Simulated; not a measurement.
Reactions of CH5FOSiTe (`C[Si](O)(F)[TeH]`).

Isolated molecules relaxed with PBE0-D4/def2-TZVP; ΔE leaves out vibrations. CCSD(T)/CBS is the MP2 limit (def2-TZVPP, def2-QZVPP) plus CCSD(T) − MP2 in def2-TZVPP, frozen cores. This one scheme is used for every species, atoms too. Open shells (•) are unrestricted, without spin–orbit coupling. Spin–orbit coupling would lower the free atoms: a little for C, F, O, Si; strongly for Te. def2 core potentials past Kr. Bonds to Ge, Te are less sure, by a few kJ/mol each and by 10 to 20 or more in all where they break to atoms, as the def2 sets lack core-valence functions. Scalar relativity is left out up to krypton. One conformer a species, not always the lowest.

```json
{"reaction": "`C[Si](O)(F)[TeH]` + `[SiH3]O[SiH2]S` → `CS[SiH2]O[SiH3]` + `O[SiH](F)[TeH]`", "MP2/CBS(def2) (kJ/mol)": "70", "CCSD(T)/CBS(def2) (kJ/mol)": "70"}
{"reaction": "`C[Si](O)(F)[TeH]` + `[CH3][GeH2][SH]` → `C[S][GeH2][CH3]` + `O[SiH](F)[TeH]`", "MP2/CBS(def2) (kJ/mol)": "71", "CCSD(T)/CBS(def2) (kJ/mol)": "71"}
{"reaction": "`C[Si](O)(F)[TeH]` → `C[Te][SiH](O)F`", "MP2/CBS(def2) (kJ/mol)": "51", "CCSD(T)/CBS(def2) (kJ/mol)": "53"}
{"reaction": "`C[Si](O)(F)[TeH]` + H₂O → `C[Si](O)(O)F` + H₂Te", "MP2/CBS(def2) (kJ/mol)": "-47", "CCSD(T)/CBS(def2) (kJ/mol)": "-56"}
{"reaction": "`C[Si](O)(F)[TeH]` + H–F → `C[Si](O)(F)F` + H₂Te", "MP2/CBS(def2) (kJ/mol)": "-90", "CCSD(T)/CBS(def2) (kJ/mol)": "-101"}
{"reaction": "`C[Si](O)(F)[TeH]` + `BN` → `BN[Si](C)(O)F` + H₂Te", "MP2/CBS(def2) (kJ/mol)": "7", "CCSD(T)/CBS(def2) (kJ/mol)": "-2"}
{"reaction": "`C[Si](O)(F)[TeH]` + `FC(F)F` → `FC(F)(F)[TeH]` + `C[SiH](O)F`", "MP2/CBS(def2) (kJ/mol)": "136", "CCSD(T)/CBS(def2) (kJ/mol)": "128"}
{"reaction": "`C[Si](O)(F)[TeH]` → C• + F• + 5 H• + O• + Si• + Te•", "MP2/CBS(def2) (kJ/mol)": "3772", "CCSD(T)/CBS(def2) (kJ/mol)": "3697"}
{"reaction": "`C[Si](O)(F)[TeH]` + `CCl` → `ClC[TeH]` + `C[SiH](O)F`", "MP2/CBS(def2) (kJ/mol)": "112", "CCSD(T)/CBS(def2) (kJ/mol)": "109"}
```

Largest T1 diagnostic: 0.012, for `BN`.

Wall-clock times of runs on species here (2 to 13 atoms): PBE0-D4/def2-TZVPP single point (19 runs), 0.15 to 6.5 s each on 2 to 4 threads, plus one NVIDIA H100 GPU for one of the runs; PBE0-D4/def2-TZVP vibrational analysis (15 runs), 0.8 s to 2.7 min each on 2 to 4 threads, plus one NVIDIA H100 GPU for one of the runs. They ran on various AMD EPYC, Arm Neoverse and Intel Xeon processors (where recorded). Some hosts and some GPUs were shared, and the program was a development build.
